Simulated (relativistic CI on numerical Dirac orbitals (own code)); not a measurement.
## Sensitivity of the levels of Fm³⁵⁺ to α and to the nuclear radius

Computed by Dirac-Coulomb-Breit CI, separate exchange-only KLI orbitals for each configuration, derivatives by finite differences, unscaled Slater integrals, QED left out (own radial code, finite nucleus).

Configuration list (outside the closed core [Kr] 4d10 4f14): 5s2 5p3, 5s 5p4, 5s2 5p2 5d, 5p5, 5s2 5p 5d2, 5s 5p3 5d, 5s2 5p2 5f, 5s 5p3 5f. Levels of other configurations are missing.

With x = (α/α₀)² − 1 an excitation energy changes as ω = ω₀ + qx; K = 2q/ω₀ is the relative enhancement. Terms are leading LS components, so labels can repeat. The field-shift factor is F = δν/δ⟨r²⟩ for the transition from the lowest level.

Lowest level 5s2 5p3 2P°_3/2.

```
            Level  ω₀ (cm⁻¹)   q (cm⁻¹)      K  F (GHz/fm²)
  5s2 5p3 4S°_3/2     946482  1.494e+06   3.16        -1280
  5s2 5p3 2D°_5/2     978410  1.489e+06   3.04        -1270
  5s2 5p3 2P°_1/2    1020905  1.493e+06   2.92        -1270
5s2 5p2 5d 2D_3/2    1056404      56420  0.107         65.5
5s2 5p2 5d 2D_5/2    1274081     259800  0.408        -3.17
    5s 5p4 4P_5/2    1648411  1.661e+06   2.01        -8250
    5s 5p4 2S_1/2    1743489  1.678e+06   1.92        -8200
    5s 5p4 2P_3/2    1754342  1.661e+06   1.89        -7910
  5s2 5p3 2P°_3/2    1973369  2.986e+06   3.03        -2590
5s2 5p2 5d 4F_5/2    2000480  1.548e+06   1.55        -1190
5s2 5p2 5d 4D_1/2    2004588  1.552e+06   1.55        -1210
5s2 5p2 5d 4F_3/2    2005362  1.556e+06   1.55        -1290
5s2 5p2 5d 2G_7/2    2033386  1.548e+06   1.52        -1170
5s2 5p2 5d 2D_5/2    2120579  1.531e+06   1.44        -1230
5s2 5p2 5d 2D_3/2    2130237  1.535e+06   1.44        -1580
5s2 5p2 5d 2P_1/2    2137435  1.538e+06   1.44        -1390
5s2 5p2 5d 4D_7/2    2171663  1.728e+06   1.59        -1150
5s2 5p2 5d 2G_9/2    2207147  1.723e+06   1.56        -1150
5s2 5p2 5d 2P_3/2    2214634   1.77e+06    1.6        -1430
5s2 5p2 5d 2F_5/2    2225198  1.756e+06   1.58        -1340
5s2 5p2 5d 2D_5/2    2301507  1.722e+06    1.5        -1300
5s2 5p2 5d 2F_7/2    2301563  1.734e+06   1.51        -1160
5s2 5p2 5d 2D_3/2    2315111  1.737e+06    1.5        -1220
```

At this charge energies of transitions that change n are usually good to better than 1 %, and those within a shell (Δn = 0) to a few per cent.
